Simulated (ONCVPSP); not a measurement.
# PBE ONCV dataset for magnesium (Mg), fully relativistic all-electron reference.

ONCVPSP 4.0.1 was run on this input:

```
# ATOM AND REFERENCE CONFIGURATION
# atsym  z   nc   nv     iexc    psfile
  Mg 12.00    1    4        4      upf
#
#   n    l    f
    1    0    2.00
    2    0    2.00
    2    1    6.00
    3    0    1.75
    3    1    0.25
#
# PSEUDOPOTENTIAL AND OPTIMIZATION
# lmax
    1
#
#   l,   rc,      ep,       ncon, nbas, qcut
    0    1.40    0.00    4    8    7.60
    1    1.20    0.00    3    7   13.30
#
# LOCAL POTENTIAL
# lloc, lpopt,  rc(5),   dvloc0
    4    5    0.90    1.00
#
# VANDERBILT-KLEINMAN-BYLANDER PROJECTORs
# l, nproj, debl
    0    2    2.10
    1    2    1.90
#
# MODEL CORE CHARGE
# icmod, fcfact, rcfact
    0    0.00    0.00
#
# LOG DERIVATIVE ANALYSIS
# epsh1, epsh2, depsh
   -4.00    5.00    0.02
#
# OUTPUT GRID
# rlmax, drl
    6.00    0.01
#
# TEST CONFIGURATIONS
# ncnf
    4
# nvcnf
#   n    l    f
    4
    2    0    2.00
    2    1    6.00
    3    0    2.00
    3    1    0.00
#
    4
    2    0    2.00
    2    1    6.00
    3    0    1.00
    3    1    0.00
#
    4
    2    0    2.00
    2    1    6.00
    3    0    0.00
    3    1    0.00
#
    4
    2    0    2.00
    2    1    6.00
    3    0    0.00
    3    1    1.00
#
```

Command:

```bash
oncvpspr.x < Mg.dat > Mg.out
```

The program printed (shortened: citation, most of the input echo, consistency checks and plot data are left out):

```
ONCVPSP  (Optimized Norm-Conservinng Vanderbilt PSeudopotential)
relativistic version 4.0.1

#   n    l    f        energy (Ha)
    1    0    2.00    -4.6309252D+01
    2    0    2.00    -2.9541896D+00
    2    1    6.00    -1.7293066D+00    -1.7399069D+00
    3    0    1.75    -1.8274314D-01
    3    1    0.25    -5.6470448D-02    -5.6726126D-02

Reference configufation results
  iterations    22
  all-electron total energy (Ha)   -2.00248693D+02

Begin loop to  construct optimized pseudo wave functions
and semi-local pseudopoentials for all angular momenta

Calculating optimized projector #   1

 for l=   0

    Fraction of norm inside rc  0.970468
    Optimizing pswf for qcut=   7.60 a_B^-1,  ecut=  28.85 Ha
    Residual kinetic energy error=  6.10D-06 Ha

    Energy error per electron        Cutoff
         Ha          eV             Ha
         0.01000     0.27211       15.38
         0.00100     0.02721       20.46
         0.00010     0.00272       24.59
         0.00001     0.00027       27.96

Calculating optimized projector #   2

 for l=   0

    Fraction of norm inside rc  0.045242
    Optimizing pswf for qcut=   7.60 a_B^-1,  ecut=  28.85 Ha
    Residual kinetic energy error=  9.64D-07 Ha

    Energy error per electron        Cutoff
         Ha          eV             Ha
         0.01000     0.27211        9.54
         0.00100     0.02721       14.95
         0.00010     0.00272       19.88
         0.00001     0.00027       24.34

Calculating optimized projector #   1

 for l=   1

    Fraction of norm inside rc  0.907756
    Optimizing pswf for qcut=  13.29 a_B^-1,  ecut=  88.35 Ha
    Residual kinetic energy error=  1.09D-07 Ha

    Energy error per electron        Cutoff
         Ha          eV             Ha
         0.01000     0.27211       49.26
         0.00100     0.02721       60.34
         0.00010     0.00272       69.36
         0.00001     0.00027       76.49

Calculating optimized projector #   2

 for l=   1

    Fraction of norm inside rc  0.012768
    Optimizing pswf for qcut=  13.29 a_B^-1,  ecut=  88.35 Ha
    Residual kinetic energy error=  1.05D-08 Ha

    Energy error per electron        Cutoff
         Ha          eV             Ha
         0.01000     0.27211       29.02
         0.00100     0.02721       44.89
         0.00010     0.00272       57.70
         0.00001     0.00027       68.42

Calculating optimized projector #   1

 for l=   1

    Fraction of norm inside rc  0.908864
    Optimizing pswf for qcut=  13.29 a_B^-1,  ecut=  88.35 Ha
    Residual kinetic energy error=  1.11D-07 Ha

    Energy error per electron        Cutoff
         Ha          eV             Ha
         0.01000     0.27211       49.33
         0.00100     0.02721       60.41
         0.00010     0.00272       69.40
         0.00001     0.00027       76.54

Calculating optimized projector #   2

 for l=   1

    Fraction of norm inside rc  0.012773
    Optimizing pswf for qcut=  13.29 a_B^-1,  ecut=  88.35 Ha
    Residual kinetic energy error=  1.07D-08 Ha

    Energy error per electron        Cutoff
         Ha          eV             Ha
         0.01000     0.27211       29.12
         0.00100     0.02721       44.99
         0.00010     0.00272       57.78
         0.00001     0.00027       68.49

Construct Vanderbilt / Kleinmman-Bylander projectors

B matrix Hermiticity error, ll=  0  kap= -1
   1   2    1.5103D-04

  Orthonormal projector coefficients  2.5176E+00 -2.4314E-01

B matrix Hermiticity error, ll=  1  kap= -2
   1   2    5.6017D-05

  Orthonormal projector coefficients -1.0079E+01 -2.6432E+00

B matrix Hermiticity error, ll=  1  kap=  1
   1   2    5.6510D-05

  Orthonormal projector coefficients -1.0115E+01 -2.6559E+00

 Orthonormal scalar projector coefficients, l =  1
 -1.0091E+01 -2.6474E+00 -1.0578E-07 -1.3450E-08

 Orthonormal spin-orbit projector coefficients, l =  1
  2.4555E-02  8.2973E-03 -7.6976E-05 -9.6939E-06

Pseudoatom total energy  -62.022129

Diagnostic tests using Vanderbilt-Kleinman-Bylander pseudopotentials
  relativistic with J = L +/- 1/2 projectors

   l  kap   rcore       rmatch      e in        delta e    norm test   slope test

   0  -1   1.4062714   1.4489689  -2.9541896   0.0000024   1.0001439   1.0001263
   0  -1   1.4062714   1.4489689  -0.1827431   0.0000017   1.0000178   1.0000149

   1  -2   1.2037094   1.2402566  -1.7293066  -0.0000073   1.0001040   1.0001185
   1   1   1.2037094   1.2402566  -1.7399069  -0.0000033   1.0001103   1.0001097
   1  -2   1.2037094   1.2402566  -0.0564704   0.0000010   1.0000302   1.0000306
   1   1   1.2037094   1.2402566  -0.0567261   0.0000033   1.0000681   1.0000688

Diagnostic tests using Vanderbilt-Kleinman-Bylander pseudopotentials
  relativistic with scalar and spin-orbit non-local projectors

   l  kap   rcore       rmatch      e in        delta e    norm test   slope test

   0  -1   1.4062714   1.4489689  -2.9541896   0.0000024   1.0001439   1.0001263
   0  -1   1.4062714   1.4489689  -0.1827431   0.0000017   1.0000178   1.0000149

   1  -2   1.2037094   1.2402566  -1.7293066  -0.0000068   1.0001041   1.0001189
   1   1   1.2037094   1.2402566  -1.7399069  -0.0000042   1.0001099   1.0001089
   1  -2   1.2037094   1.2402566  -0.0564704   0.0000010   1.0000302   1.0000306
   1   1   1.2037094   1.2402566  -0.0567261   0.0000033   1.0000681   1.0000688

Ghost test for J = L + 1/2

 Testing for bound ghosts
   n   l    E NL Schr. Eq   E Basis Diag.   E Cutoff

   1   0       -2.954187       -2.954186    133.57
   2   0       -0.182741       -0.058448    133.57

   2   1       -1.729314       -1.729160    153.96
   3   1       -0.056469        0.341591    153.96

 Testing for highly-localized positive-energy ghosts
       l    <radius>/rc     E Basis Diag.   E Cutoff

Ghost test for J = L - 1/2

 Testing for bound ghosts
   n   l    E NL Schr. Eq   E Basis Diag.   E Cutoff

   1   0       -2.954187       -2.954186    133.57
   2   0       -0.182741       -0.058448    133.57

   2   1       -1.739910       -1.739761    153.96
   3   1       -0.056723        0.339837    153.96

 Testing for highly-localized positive-energy ghosts
       l    <radius>/rc     E Basis Diag.   E Cutoff

Test configuration 0

   n   l kap    f        eae           eps        diff
   1   0  -1  2.0000  -46.30925215
   2   0  -1  2.0000   -2.95418958   -2.95418716    2.43E-06
   2   1  -2  4.0000   -1.72930659   -1.72931387   -7.28E-06
   2   1   1  2.0000   -1.73990689   -1.73991021   -3.33E-06
   3   0  -1  1.7500   -0.18274314   -0.18274148    1.66E-06
   3   1  -2  0.1667   -0.05647045   -0.05646947    9.79E-07
   3   1   1  0.0833   -0.05672613   -0.05672279    3.34E-06

    Total energies and differences
      AE_ref= -2.00248693E+02  AE_tst= -2.00248693E+02  dif=  0.00E+00
      PS_ref= -6.20221287E+01  PS_tst= -6.20221287E+01  dif= -9.95E-14
      PSP excitation error=  9.95E-14

Test configuration 1

   n   l kap    f        eae           eps        diff
   1   0  -1  2.0000  -46.28871596
   2   0  -1  2.0000   -2.93407239   -2.93397217    1.00E-04
   2   1  -2  4.0000   -1.70929491   -1.70917949    1.15E-04
   2   1   1  2.0000   -1.71989157   -1.71977129    1.20E-04
   3   0  -1  2.0000   -0.17291926   -0.17291597    3.29E-06
   3   1  -2  0.0000   -0.04879136   -0.04879136    0.00E+00
   3   1   1  0.0000   -0.04903607   -0.04903607    0.00E+00

    Total energies and differences
      AE_ref= -2.00248693E+02  AE_tst= -2.00279962E+02  dif= -3.13E-02
      PS_ref= -6.20221287E+01  PS_tst= -6.20533973E+01  dif= -3.13E-02
      PSP excitation error= -2.69E-07

Test configuration 2

   n   l kap    f        eae           eps        diff
   1   0  -1  2.0000  -46.62756363
   2   0  -1  2.0000   -3.26737158   -3.26768948   -3.18E-04
   2   1  -2  4.0000   -2.04231364   -2.04235253   -3.89E-05
   2   1   1  2.0000   -2.05293987   -2.05297295   -3.31E-05
   3   0  -1  1.0000   -0.41812610   -0.41813524   -9.14E-06
   3   1  -2  0.0000   -0.25883851   -0.25883851    0.00E+00
   3   1   1  0.0000   -0.25932180   -0.25932180    0.00E+00

    Total energies and differences
      AE_ref= -2.00248693E+02  AE_tst= -1.99987432E+02  dif=  2.61E-01
      PS_ref= -6.20221287E+01  PS_tst= -6.17608676E+01  dif=  2.61E-01
      PSP excitation error= -3.06E-07

Test configuration 3

psatom_r: WARNING lschvkbb convergence error n,l,kap,iter=   3   1  -2

ea(ii),et,emin,emax -6.658740E-02 -7.324614E-02 -7.324614E-02 -7.324614E-02
run_config_r: WARNING for fully non-local PS atom,
 WARNING no output for configuration 4

Test configuration 4

   n   l kap    f        eae           eps        diff
   1   0  -1  2.0000  -46.69563056
   2   0  -1  2.0000   -3.33436505   -3.33527601   -9.11E-04
   2   1  -2  4.0000   -2.10861593   -2.10958568   -9.70E-04
   2   1   1  2.0000   -2.11925898   -2.12023049   -9.72E-04
   3   0  -1  0.0000   -0.44864807   -0.44864807    0.00E+00
   3   1  -2  0.6667   -0.28675495   -0.28677955   -2.46E-05
   3   1   1  0.3333   -0.28725877   -0.28727842   -1.97E-05

    Total energies and differences
      AE_ref= -2.00248693E+02  AE_tst= -1.99826930E+02  dif=  4.22E-01
      PS_ref= -6.20221287E+01  PS_tst= -6.16003561E+01  dif=  4.22E-01
      PSP excitation error= -9.26E-06
```

The run took about 4.6 s on one core of a shared server CPU.
